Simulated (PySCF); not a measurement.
C2H4BBrO. Atoms are numbered in the order given.

```xyz
9

B     -0.3187     0.5690     0.0000
Br     0.1920    -1.3230     0.0000
C      0.7828     1.6598     0.0000
C      0.4813     2.9688     0.0000
H      1.8363     1.3606     0.0000
H      1.2518     3.7474     0.0000
H     -0.5595     3.3096     0.0000
O     -1.6273     0.8924     0.0000
H     -2.2220     0.1313     0.0000
```
Charge 0, spin multiplicity 1.

Geometry optimised at B3LYP-D3(BJ)/def2-SVP. The structure was generated by enumeration, and PubChem lists no compound with its InChIKey, so it may never have been made. Other conformers were not sampled.

Computed with PySCF with PBE/def2-TZVP.

ESP charges are fitted to the potential on shells at 1.4 to 2.0 van der Waals radii. Atomic charges (e):

```tsv
atom	ESP fit	meta-Löwdin	Mulliken
B1	0.18	0.24	0.19
Br2	-0.16	-0.13	-0.15
C3	-0.06	-0.22	-0.21
C4	-0.33	-0.19	-0.18
H5	0.09	0.13	0.11
H6	0.16	0.13	0.12
H7	0.18	0.13	0.14
O8	-0.45	-0.45	-0.34
H9	0.39	0.36	0.32
```

Give the Mayer and Wiberg (Löwdin basis) orders of the bonds. (Estimate from the structure and the level; the computed values follow.)


```tsv
bond	Mayer	Wiberg
B1–Br2	1.21	1.94
B1–C3	1.09	1.26
C3–C4	1.86	2.08
C3–H5	0.94	0.80
C4–H6	0.95	0.89
C4–H7	0.94	0.88
B1–O8	1.43	2.05
O8–H9	0.86	0.93
```
